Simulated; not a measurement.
The numbers below are computed, except where a source is named.
S+, 15 electrons, occupied as [He] 2s2 2p5.5 3s2 3p3 4p0.5 (fractional occupations, a model configuration). Code: a radial shooting solver on a logarithmic mesh with Libxc functionals. Model: non-relativistic Kohn-Sham, r2SCAN, spin-polarised, spherical densities, point nucleus; open shells are filled with parallel spins first; meta-GGA in the generalised Kohn-Sham scheme.

Normalised radial functions P(r) = r R(r), r in bohr:

r         2p down    3s up    3p up
0.003128   0.0013   0.0344   0.0004
0.003583   0.0016   0.0391   0.0005
0.004105   0.0022   0.0445   0.0007
0.004741   0.0029   0.0508   0.0009
0.005432   0.0037   0.0576   0.0012
0.006223   0.0049   0.0651   0.0015
0.00713    0.0063   0.0735   0.0020
0.008168   0.0082   0.0828   0.0026
0.009433   0.0109   0.0936   0.0034
0.01081    0.0141   0.1048   0.0044
0.01238    0.0183   0.1170   0.0058
0.01419    0.0237   0.1300   0.0075
0.01625    0.0306   0.1438   0.0096
0.01862    0.0395   0.1582   0.0124
0.0215     0.0515   0.1738   0.0162
0.02464    0.0659   0.1885   0.0207
0.02823    0.0841   0.2026   0.0264
0.03234    0.1070   0.2153   0.0336
0.03705    0.1354   0.2259   0.0425
0.04279    0.1727   0.2336   0.0542
0.04902    0.2162   0.2363   0.0678
0.05616    0.2688   0.2329   0.0842
0.06434    0.3317   0.2221   0.1037
0.07372    0.4059   0.2022   0.1267
0.08514    0.4975   0.1697   0.1548
0.09754    0.5962   0.1271   0.1849
0.1117     0.7060   0.0724   0.2179
0.128      0.8251   0.0059   0.2531
0.1467     0.9507  -0.0706   0.2890
0.1694     1.0850  -0.1588   0.3254
0.1941     1.2061  -0.2435   0.3551
0.2223     1.3132  -0.3222   0.3767
0.2547     1.3979  -0.3866   0.3861
0.2919     1.4505  -0.4271   0.3786
0.3344     1.4627  -0.4346   0.3497
0.3862     1.4257  -0.3980   0.2921
0.4424     1.3422  -0.3169   0.2102
0.5069     1.2150  -0.1910   0.1022
0.5807     1.0528  -0.0267  -0.0286
0.6653     0.8687   0.1648  -0.1766
0.7684     0.6674   0.3807  -0.3437
0.8803     0.4884   0.5748  -0.4987
1.009      0.3336   0.7365  -0.6363
1.155      0.2112   0.8473  -0.7434
1.324      0.1236   0.8918  -0.8065
1.529      0.0643   0.8622  -0.8163
1.752      0.0309   0.7721  -0.7726
2.007      0.0131   0.6401  -0.6849
2.299      0.0049   0.4897  -0.5670
2.634      0.0015   0.3437  -0.4364
3.042      0.0004   0.2126  -0.3036
3.485      0.0001   0.1206  -0.1977
3.993      0.0000   0.0612  -0.1178
4.574      0.0000   0.0274  -0.0635
5.241      0.0000   0.0108  -0.0308
6.004      0.0000   0.0038  -0.0138
6.934      0.0000   0.0011  -0.0052
7.945      0.0000   0.0003  -0.0017
9.102      0.0000   0.0000  -0.0005
10.43      0.0000   0.0000  -0.0001
11.95      0.0000   0.0000  0.0000
13.8       0.0000   0.0000  0.0000
15.81      0.0000   0.0000  0.0000
18.11      0.0000   0.0000  0.0000

2p down: eigenvalue -184.44 eV, 0 radial nodes, <r> = 0.436 bohr, 90 % of the charge inside 0.722 bohr. 3s up: eigenvalue -34.969 eV, 2 radial nodes at r = 0.129, 0.592 bohr, <r> = 1.56 bohr, 90 % of the charge inside 2.33 bohr. 3p up: eigenvalue -22.919 eV, 1 radial node at r = 0.565 bohr, <r> = 1.73 bohr, 90 % of the charge inside 2.65 bohr.

Timing: the run behind this took 0.1 s of wall time on one thread (processor not recorded).
